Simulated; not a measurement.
Species: Mg4+. Configuration: [He] 2s2 2p4.

Method: Dirac Kohn-Sham, LDA (Slater exchange, VWN5 correlation), spin-unpolarised, spherical densities, point nucleus; open shells are shared between the two j in proportion to 2j + 1; computed with a radial shooting solver on a logarithmic mesh with Libxc functionals.

Energy parts (hartree):
| part | energy |
|---|---|
| total | -191.49501 |
| kinetic | 191.67231 |
| electron-nucleus | -435.65568 |
| Hartree | 65.57568 |
| exchange-correlation | -13.08733 |

Orbitals (lengths in bohr, moments of r in powers of bohr; r(max) is where P^2 peaks):
orbital     occ.  eigenvalue (hartree)  <1/r>     <r^4>   r(max)  small-component weight
1s1/2          2             -49.70845  11.59  0.001383  0.08536                1.78e-03
2s1/2          2              -5.88268  2.249    0.4552   0.5292                2.65e-04
2p1/2    1.33333              -4.74493  2.161    0.4387   0.4477                2.50e-04
2p3/2    2.66667              -4.73172  2.153    0.4427   0.4490                2.49e-04

The highest occupied level is 2p3/2 at -128.76 eV. For comparison, the ionisation energy in NIST's Atomic Spectra Database is 141.33 eV (semi-empirical). In exact Kohn-Sham theory the highest level is minus the ionisation energy, but local and semilocal functionals leave it too shallow, through self-interaction and a potential that decays too fast; potentials with the right tail come closer. Summed over all electrons, <r^2> = 2.882 bohr^2, which gives a Langevin (diamagnetic) susceptibility term of -2.28 x 10^-6 cm^3/mol. The density falls to 0.001 e/bohr^3 at r = 1.89 bohr.

Beside tabulated values, note that spin-unpolarised runs miss the spin-polarisation part of the exchange energy of open shells.

Cost: the calculation behind this took 0.03 s on one thread (processor not recorded).
